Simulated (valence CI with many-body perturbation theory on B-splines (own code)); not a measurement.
# From CI to CI+MBPT in Og XLVII

Computed by configuration interaction combined with many-body perturbation theory (CI+MBPT): four valence electrons over a frozen Dirac-Fock core [Xe] 4f14, radial functions for each j: 9 s, 9 p, 10 d, 8 f, 5 g, 3 h, 1 i, with the one-electron correlation potential Σ1 (screened to all orders), the two-electron term Σ2, the three-electron term Σ3, Breit, model QED; selected single and double excitations, second order for the rest (own B-spline code, finite nucleus).

The last digits are not significant, and no measured levels were compared; by estimate large intervals hold to a few tenths of a per cent, small ones and those within an open d or f shell to about a per cent. The list stops below the first excitations out of the core. Only levels of the ground parity were solved; by the run's estimate the other parity begins above the list, which can be wrong where configurations are misplaced. The start configuration was taken from a lighter ion of the sequence.

Each rung adds one term. CI alone is the Dirac-Coulomb CI over the frozen core; QED comes last and gives the full result, which names the levels. Energies are above (5d3/2^4) J=0 on the same rung, in cm⁻¹.

Levels are named by their leading jj configuration (3d3/2^4 stands for four electrons in 3d with j = 3/2), which in mixed levels can hold well under half, so a name can repeat and another be missing. Letters in brackets count levels of one name in rising energy.

| Level | CI alone | Σ1 | Σ2 | Σ3 | Breit | QED | Full |
| --- | --- | --- | --- | --- | --- | --- | --- |
| (5d3/2^3 5d5/2) J=1 | 419791 | +2842 | +1397 | +275 | -5596 | +849 | 419559 |
| (5d3/2^3 5d5/2) J=4 | 460661 | +2866 | -742 | -127 | -6325 | +850 | 457183 |
| (5d3/2^3 5d5/2) J=2 | 468942 | +2878 | -197 | -172 | -5926 | +856 | 466382 |
| (5d3/2^3 5d5/2) J=3 | 478112 | +2878 | -1052 | -287 | -5987 | +854 | 474517 |
| (5d3/2^2 5d5/2^2) J=2 [a] | 863816 | +5667 | +2580 | +179 | -11194 | +1695 | 862744 |
| (5d3/2^2 5d5/2^2) J=0 [a] | 865352 | +5677 | +3648 | -48 | -11046 | +1699 | 865282 |
| (5d3/2^2 5d5/2^2) J=4 [a] | 879257 | +5701 | +1418 | +138 | -11775 | +1701 | 876441 |
| (5d3/2^2 5d5/2^2) J=3 [a] | 882502 | +5701 | +1406 | -114 | -11497 | +1702 | 879701 |
| (5d3/2^2 5d5/2^2) J=5 | 897378 | +5709 | -39 | -152 | -12131 | +1700 | 892465 |
| (5d3/2^2 5d5/2^2) J=6 | 909980 | +5723 | -948 | -40 | -12632 | +1701 | 903783 |
| (5d3/2^2 5d5/2^2) J=1 | 908134 | +5710 | +1752 | -325 | -11325 | +1704 | 905649 |
| (5d3/2^2 5d5/2^2) J=3 [b] | 916299 | +5697 | +717 | -332 | -11640 | +1698 | 912440 |
| (5d3/2^2 5d5/2^2) J=4 [b] | 923648 | +5717 | +296 | -720 | -12003 | +1702 | 918640 |
| (5d3/2^2 5d5/2^2) J=2 [b] | 924906 | +5710 | +1113 | -489 | -11602 | +1703 | 921342 |
| (5d3/2^2 5d5/2^2) J=2 [c] | 958982 | +5699 | +2417 | -738 | -11266 | +1702 | 956797 |
| (5d3/2^2 5d5/2^2) J=4 [c] | 976691 | +5720 | -927 | -847 | -11632 | +1704 | 970709 |
| (5d3/2^2 5d5/2^2) J=2 [d] | 1013630 | +5739 | -126 | -1436 | -11267 | +1710 | 1008250 |
| (5d3/2^2 5d5/2^2) J=0 [b] | 1062470 | +5752 | +869 | -1852 | -10908 | +1717 | 1058050 |

The middle columns are the shifts that each term adds.

How does the ionisation energy move along the ladder, and which term matters most?

CI alone 1881.3, + Σ1 1884.1, + Σ2 1886.3, + Σ3 1886.2, + Breit 1884.4, + QED 1884.5 eV. The largest step is Σ1, 2.8 eV.

The run behind this took 3.3 min on one thread of AMD EPYC 7R43 (Zen 3). The host was shared, so the time is rough.
